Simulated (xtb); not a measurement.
xtb input (GFN2-xTB):

```bash
xtb mol.xyz --gfn 2 --ohess tight --chrg 1 --uhf 0
```
mol.xyz:
```
3

Al     0.00043315    -0.01585185     0.02091838
Br    -0.20520177     1.80803234    -1.47212778
Br     0.13971026    -1.81261728     1.49189610
```

Output:

```
           -------------------------------------------------
          |                Calculation Setup                |
           -------------------------------------------------

           -------------------------------------------------
          |                 G F N 2 - x T B                 |
           -------------------------------------------------

        Reference                      10.1021/acs.jctc.8b01176
      * Hamiltonian:
        H0-scaling (s, p, d)           1.850000    2.230000    2.230000
        zeta-weighting                 0.500000
      * Dispersion:
        s8                             2.700000
        a1                             0.520000
        a2                             5.000000
        s9                             5.000000
      * Repulsion:
        kExp                           1.500000    1.000000
        rExp                           1.000000
      * Coulomb:
        alpha                          2.000000
        third order                    shell-resolved
        anisotropic                    true
        a3                             3.000000
        a5                             4.000000
        cn-shift                       1.200000
        cn-exp                         4.000000
        max-rad                        5.000000

          ...................................................
          :                      SETUP                      :
          :.................................................:
          :  # basis functions                  30          :
          :  # atomic orbitals                  27          :
          :  # shells                            9          :
          :  # electrons                        16          :
          :  max. iterations                   250          :
          :  Hamiltonian                  GFN2-xTB          :
          :  restarted?                      false          :
          :  GBSA solvation                  false          :
          :  PC potential                    false          :
          :  electronic temp.          300.0000000     K    :
          :  accuracy                    1.0000000          :
          :  -> integral cutoff          0.2500000E+02      :
          :  -> integral neglect         0.1000000E-07      :
          :  -> SCF convergence          0.1000000E-05 Eh   :
          :  -> wf. convergence          0.1000000E-03 e    :
          :  Broyden damping             0.4000000          :
          :  net charge                          1          :
          :  unpaired electrons                  0          :
          ...................................................

 iter      E             dE          RMSdq      gap      omega  full diag
   1     -8.6401952 -0.864020E+01  0.303E+01    3.73       0.0  T
   2     -8.6342800  0.591520E-02  0.398E+01    1.59       1.0  T
   3     -6.8301983  0.180408E+01  0.600E+01    1.41       1.0  T
   4     -3.7886721  0.304153E+01  0.444E+01    2.60       1.0  T
   5     -8.8475433 -0.505887E+01  0.101E+01    2.37       1.0  T
   6     -8.8465778  0.965576E-03  0.739E+00    2.40       1.0  T
[...]
molecular quadrupole (traceless):
                xx          xy          yy          xz          yz          zz
 q only:       -3.682      -0.633       2.944       0.518      -5.476       0.739
  q+dip:       -1.555      -0.267       1.243       0.218      -2.313       0.312
   full:        2.102       0.362      -1.681      -0.298       3.123      -0.422

           -------------------------------------------------
          |                Geometry Summary                 |
           -------------------------------------------------

      molecular mass/u    :      186.7885941
   center of mass at/Å    :       -0.0217596      -0.0068278       0.0135753
  moments of inertia/u·Å² :        0.3616302E-05   0.7802869E+03   0.7802869E+03
rotational constants/cm⁻¹ :        0.4661566E+07   0.2160440E-01   0.2160440E-01

 * 2 selected distances

     #   Z          #   Z                                           value/Å
     1  13 Al       2  35 Br                                      2.2095998 (min)
     1  13 Al       3  35 Br                                      2.2097582 (max)

 * 1 distinct bonds (by element types)

   Z      Z             #   av. dist./Å        max./Å        min./Å
  13 Al  35 Br          2     2.2096790     2.2097582     2.2095998

           -------------------------------------------------
          |               Frequency Printout                |
           -------------------------------------------------
 vibrational frequencies (cm⁻¹)
eigval :        0.00     0.00     0.00     0.00     0.00   164.01
eigval :      164.07   259.54   696.11
 reduced masses (amu)
   1: 72.25   2: 72.26   3: 72.26   4: 79.90   5: 79.90   6: 34.63   7: 34.63   8: 79.90
   9: 34.63
 IR intensities (km·mol⁻¹)
   1:  5.21   2:  5.13   3:  5.23   4:  0.00   5:  0.00   6: 30.82   7: 30.77   8:  0.00
   9:  0.26
 Raman intensities (Ä⁴*amu⁻¹)
   1:  0.00   2:  0.00   3:  0.00   4:  0.00   5:  0.00   6:  0.00   7:  0.00   8:  0.00
   9:  0.00
 output can be read by thermo (or use thermo option).
 writing <g98.out> molden fake output.
 recommended (thermochemical) frequency scaling factor: 1.0
           -------------------------------------------------
          |             Thermodynamic Functions             |
           -------------------------------------------------

din symmetry found (for desy threshold:  0.10E+00) used in thermo

          ...................................................
          :                      SETUP                      :
          :.................................................:
          :  # frequencies                           4      :
          :  # imaginary freq.                       0      :
          :  linear?                              true      :
          :  only rotor calc.                    false      :
          :  symmetry                              din      :
          :  rotational number                       2      :
          :  scaling factor                  1.0000000      :
          :  rotor cutoff                   50.0000000 cm⁻¹ :
          :  imag. cutoff                  -20.0000000 cm⁻¹ :
          :.................................................:

    mode    ω/cm⁻¹     T·S(HO)/kcal·mol⁻¹    T·S(FR)/kcal·mol⁻¹   T·S(vib)
   ------------------------------------------------------------------------
Note: The following floating-point exceptions are signalling: IEEE_DENORMAL
normal termination of xtb
       1    164.01    -0.74626 ( 99.14%)    -0.70458 (  0.86%)    -0.74591
       2    164.07    -0.74609 ( 99.14%)    -0.70448 (  0.86%)    -0.74573
       3    259.54    -0.49638 ( 99.86%)    -0.56863 (  0.14%)    -0.49648
   ------------------------------------------------------------------------

   temp. (K)  partition function   enthalpy   heat capacity  entropy
                                   cal/mol     cal/K/mol   cal/K/mol   J/K/mol
 298.15  VIB   4.85                 1145.861      6.340      6.979
         ROT  0.480E+04              592.502      1.987     18.830
         INT  0.233E+05             1738.363      8.328     25.809
         TR   0.247E+28             1481.254      4.968     41.562
         TOT                        3219.6168    13.2958    67.3710   281.8802

       T/K    H(0)-H(T)+PV         H(T)/Eh          T*S/Eh         G(T)/Eh
   ------------------------------------------------------------------------
    298.15    0.513079E-02    0.805533E-02    0.320101E-01   -0.239548E-01
   ------------------------------------------------------------------------

         :::::::::::::::::::::::::::::::::::::::::::::::::::::
         ::                  THERMODYNAMIC                  ::
         :::::::::::::::::::::::::::::::::::::::::::::::::::::
         :: total free energy          -8.886233811436 Eh   ::
         ::.................................................::
         :: total energy               -8.862279018175 Eh   ::
         :: zero point energy           0.002924544796 Eh   ::
         :: G(RRHO) w/o ZPVE           -0.026879338057 Eh   ::
         :: G(RRHO) contrib.           -0.023954793261 Eh   ::
         :::::::::::::::::::::::::::::::::::::::::::::::::::::

optimized geometry written to: xtbopt.xyz

           -------------------------------------------------
          | TOTAL ENERGY               -8.862279018175 Eh   |
          | TOTAL ENTHALPY             -8.854223687406 Eh   |
          | TOTAL FREE ENERGY          -8.886233811436 Eh   |
          | GRADIENT NORM               0.000131035965 Eh/α |
          | HOMO-LUMO GAP               3.240592418115 eV   |
           -------------------------------------------------

------------------------------------------------------------------------
------------------------------------------------------------------------
 total:
 SCF:
 ANC optimizer:
 analytical hessian:
```
